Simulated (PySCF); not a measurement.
Species: C3H6F2GeO2.
InChI=1S/C3H6F2GeO2/c1-2(8-6)7-3(4)5/h3H,1H2,6H3

Torsions of this conformer, `[CH2:1]=[C:2]([O:3][GeH3:4])[O:5][CH:6]([F:7])[F:8]`: C1–C2–O3–Ge4 177°, C1–C2–O5–C6 14°, C2–O5–C6–F7 161°.

The closed-shell ground state was solved at several levels (PySCF, density fitting, gas phase). Geometry: GFN2-xTB, one conformer, isolated molecule. The calculation is non-relativistic and has no spin–orbit coupling, an omission that weighs most on germanium.

```csv
level,basis functions,total energy (Eh),HOMO (eV),LUMO (eV),gap (eV),dipole (D)
PBE0/pcSseg-1,190,-2544.0408,-6.83,0.12,6.95,1.51
B3LYP/pcJ-1 (pcSseg-1 on Ge),290,-2544.8912,-6.60,-0.10,6.50,1.48
```

Question: Estimate the row for wB97X-D/def2-SVPD, a basis of 238 functions; the other rows only guide the guess.

Answer: Total energy -2544.3860 Eh, HOMO -8.72 eV, LUMO 1.52 eV, gap 10.24 eV, dipole 1.57 D.

Question: Over all these levels, which gives the widest orbital gap and which the narrowest?

Answer: wB97X-D/def2-SVPD (range-separated hybrid) has the widest, 10.24 eV, and B3LYP/pcJ-1 (pcSseg-1 on Ge) (global hybrid, 20 % exact exchange) the narrowest, 6.50 eV. Functional and basis both differ between the two, so the spread mixes both effects.

Question: How far do the dipole and the HOMO energy spread over the levels?

Answer: The dipole runs from 1.48 to 1.57 D (mean 1.52 D) and the HOMO from -8.72 to -6.60 eV.

The pairwise dispersion term of wB97X-D wasn't added to the energies; at a given geometry it leaves orbitals and properties as they are.

Run times: 3 timed runs behind this (inputs of 14 atoms) took 72 s to 3.3 min of wall time each, on one thread of Arm Neoverse N1. Among them: PBE0/pcSseg-1 NMR shielding, 72 s; TDDFT wB97X-D/def2-SVPD, 2.1 min. Each time covers all that its run computed. The hosts were shared with other jobs.
